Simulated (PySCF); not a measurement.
C₃H₇FO₂Si₂.
InChI=1S/C3H7FO2Si2/c1-2-8(6,3-5)7-4/h2-3,6H,1,7H2/t8-/m1/s1

The calculation used TDDFT B3LYP/def2-SVPD, vertical, gas phase, core orbitals frozen in the response (PySCF). Isolated species at its GFN2-xTB geometry (one conformer only). Torsions of this conformer, `[CH2:1]=[CH:2][Si@:3]([OH:4])([CH:5]=[O:6])[SiH2:7][F:8]`: C1–C2–Si3–O4 -2°, C2–Si3–C5–O6 116°, C2–Si3–Si7–F8 61°, H–O4–Si3–C2 -88°.

What does the calculation give for the low-lying excited states?

```tsv
state	λ (nm)	E (eV)	f	main configurations (H = HOMO, L = LUMO)
S1	393.3	3.15	0.0073	H→L (92%)
S2	259.5	4.78	0.011	H→L+1 (93%)
S3	248.0	5.00	0.021	H-1→L (94%)
S4	238.8	5.19	0.022	H→L+2 (75%), H-2→L (19%)
S5	224.2	5.53	0.087	H-2→L (68%), H→L+2 (15%), H-1→L+1 (10%)
S6	207.1	5.99	0.052	H-1→L+1 (79%), H-1→L+2 (11%)
S7	200.9	6.17	0.042	H→L+3 (78%), H-1→L+2 (8%)
S8	199.4	6.22	0.107	H-1→L+2 (55%), H→L+3 (16%), H-2→L+2 (14%)
```

Triplets, Tamm–Dancoff:

```
state  E (eV)  λ (nm)  main configurations (H = HOMO, L = LUMO)
   T1    2.51   494.5                                 H→L (91%)
   T2    4.14   299.2     H-1→L (22%), H→L+1 (16%), H→L+2 (14%)
   T3    4.59   270.4      H→L+1 (38%), H→L+2 (35%), H-1→L (8%)
```

The lowest singlet comes at 393 nm (304 kJ/mol) in the visible; it is weak; its leading configuration is HOMO→LUMO (92%). The strongest level in the table is S8 at 6.22 eV (199 nm, f = 0.107). It is the last of those listed, so stronger ones may follow. Löwdin shares by element: HOMO oxygen 44% or more, carbon 19% or more, silicon 11% or more, hydrogen 9% or more (atoms not listed hold the other 18%); LUMO carbon 33% or more, oxygen 28% or more, silicon 19% (atoms not listed hold the other 20%). Weighted by f, the mean energy of these states is 5.76 eV. Orbital energies (eV): HOMO-3 -9.56, HOMO-2 -8.53, HOMO-1 -8.09, HOMO -6.93, LUMO -2.26, LUMO+1 -1.21, LUMO+2 -1.01. The oscillator strengths of these states sum to 0.350; summed over the whole spectrum of an exact calculation they would give the number of electrons, 78 (Thomas–Reiche–Kuhn). S1 lies in the visible range (380 to 750 nm), at 393 nm, f = 0.0073; light of that wavelength is violet, and its complementary colour is yellow-green; a Tamm–Dancoff triplet lies at 494 nm, without intensity as long as spin–orbit coupling is left out. Singlets were solved by full linear response, triplets in the Tamm–Dancoff approximation.

Timing: the TDDFT B3LYP/def2-SVPD run behind this (15 atoms in its input) took 92 s on one thread of Arm Neoverse N1, with a peak memory of 1 GiB. The host was shared with other jobs.
